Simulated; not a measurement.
Results at the PBE0-D4/def2-TZVP geometry: HOMO energy (ωB97M-V/def2-TZVPP) -9.12 eV; size of the dipole moment (B3LYP/def2-TZVPP) 1.88 D; LUMO energy (PBE/def2-TZVPP) -3.88 eV.

Each molecule was computed in one conformer, which needn't be the lowest.

Which molecule gave them?
A. `BCN[SiH2]C`
B. `[SiH3]B([SiH3])C=S`
C. `C=[N][AlH][SiH2]Br`
D. `N=C(O)CO`

B. The others give `C=[N][AlH][SiH2]Br`: -9.27, 1.76, -2.30; `N=C(O)CO`: -10.17, 0.92, -0.82; `BCN[SiH2]C`: -9.04, 0.53, -2.44.

B3LYP here is the variant with VWN-RPA as its local correlation; programs differ in this.

Wall-clock time of a run on species here: PBE0-D4/def2-TZVP vibrational analysis, 3.6 min. It ran on 4 threads (processor not recorded). Development build of the program.
